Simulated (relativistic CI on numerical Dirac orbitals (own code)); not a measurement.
# Inner-shell lines of Pd XXI

These numbers are calculated, not measured: Dirac-Coulomb-Breit CI, separate exchange-only KLI orbitals for each configuration, model QED (radiative potential, 1s self-energy scaled to tabulated hydrogen-like ionisation energies), unscaled Slater integrals (own radial code, finite nucleus).

CI space (outside the closed core 2s2 2p6 3s2 3p6): 1s2.3d8, 1s.3d8.4p. Levels of other configurations are missing.

The table holds the strongest lines. The upper levels have an inner-shell vacancy. Auger decay, open to those above the ionisation limit, is not computed, and radiative decays to configurations outside the model are missing too. Absolute energies can be off by a few tenths of a per cent, so close lines can change order. LS names give the leading component, which can be well under half, for lower levels too. Brackets number the levels in order of energy.

```
   λ (Å)                 Upper             Lower   A (s⁻¹)  gA (s⁻¹)
0.506452  1s.3d8.4p 3D°_3 [11]  1s2.3d8 3F_4 [1]  7.20e+13  5.04e+14
0.506447  1s.3d8.4p 3G°_5 [12]  1s2.3d8 3F_4 [1]  5.67e+13  6.23e+14
 0.50644  1s.3d8.4p 5G°_4 [19]  1s2.3d8 3F_3 [3]  5.60e+13  5.04e+14
0.506439  1s.3d8.4p 3H°_5 [43]  1s2.3d8 1G_4 [7]  6.71e+13  7.38e+14
0.506251  1s.3d8.4p 3G°_5 [26]  1s2.3d8 3F_4 [1]  1.39e+14  1.53e+15
0.506246  1s.3d8.4p 1H°_5 [79]  1s2.3d8 1G_4 [7]  1.14e+14  1.26e+15
0.506236  1s.3d8.4p 1F°_3 [48]  1s2.3d8 1D_2 [2]  8.93e+13  6.25e+14
 0.50623  1s.3d8.4p 3G°_4 [51]  1s2.3d8 3F_3 [3]  1.20e+14  1.08e+15
0.506228  1s.3d8.4p 3F°_4 [33]  1s2.3d8 3F_4 [1]  1.56e+14  1.40e+15
0.506218  1s.3d8.4p 3D°_3 [69]  1s2.3d8 3P_2 [4]  1.39e+14  9.74e+14
0.506216  1s.3d8.4p 3D°_1 [76]  1s2.3d8 3P_0 [5]  1.12e+14  3.36e+14
0.506213  1s.3d8.4p 3P°_2 [70]  1s2.3d8 3P_2 [4]  7.22e+13  3.61e+14
0.506211  1s.3d8.4p 3F°_3 [59]  1s2.3d8 3F_3 [3]  9.80e+13  6.86e+14
0.506209  1s.3d8.4p 3F°_2 [91]  1s2.3d8 1D_2 [8]  1.09e+14  5.47e+14
0.506207  1s.3d8.4p 3D°_2 [82]  1s2.3d8 3P_1 [6]  8.61e+13  4.30e+14
0.506207  1s.3d8.4p 3D°_3 [35]  1s2.3d8 3F_4 [1]  8.35e+13  5.84e+14
0.506205  1s.3d8.4p 3G°_5 [89]  1s2.3d8 1G_4 [7]  3.05e+13  3.35e+14
0.506196  1s.3d8.4p 1F°_3 [92]  1s2.3d8 1D_2 [8]  1.24e+14  8.67e+14
0.506195  1s.3d8.4p 1P°_1 [99]  1s2.3d8 1S_0 [9]  1.53e+14  4.59e+14
0.506174  1s.3d8.4p 1G°_4 [93]  1s2.3d8 1G_4 [7]  1.58e+14  1.42e+15
```

Time and hardware: the run behind this took 0.15 s of wall time on one thread (processor not recorded).
